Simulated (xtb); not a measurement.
xtb input:

```bash
xtb mol.xyz --gfn 2 --sp --chrg 0 --uhf 1
```
mol.xyz:
```
17

C      3.01284702     0.40168678     0.10285175
C      1.61985373    -0.05815493     0.52044288
C      0.64394957    -0.14381939    -0.67490979
C     -0.71958633    -0.60064488    -0.30084377
C     -1.71224266     0.30931990     0.32100608
O     -3.06395417    -0.05174311     0.03088677
H      3.45170933    -0.28594996    -0.62401991
H      3.68684095     0.45613397     0.95959547
H      2.97809240     1.39170371    -0.35805076
H      1.21016423     0.62794243     1.26698963
H      1.67768325    -1.03852123     1.00131443
H      1.07508579    -0.81873925    -1.42071422
H      0.58986119     0.84845293    -1.13888260
H     -0.93535297    -1.66335778    -0.26011572
H     -1.50976179     1.34750783     0.01957351
H     -1.65182883     0.28530604     1.41745242
H     -3.12978802    -0.18685879    -0.92151944
```

Task: Which total energy does the run end on?

Result: -20.29421 Eh (GFN2-xTB).
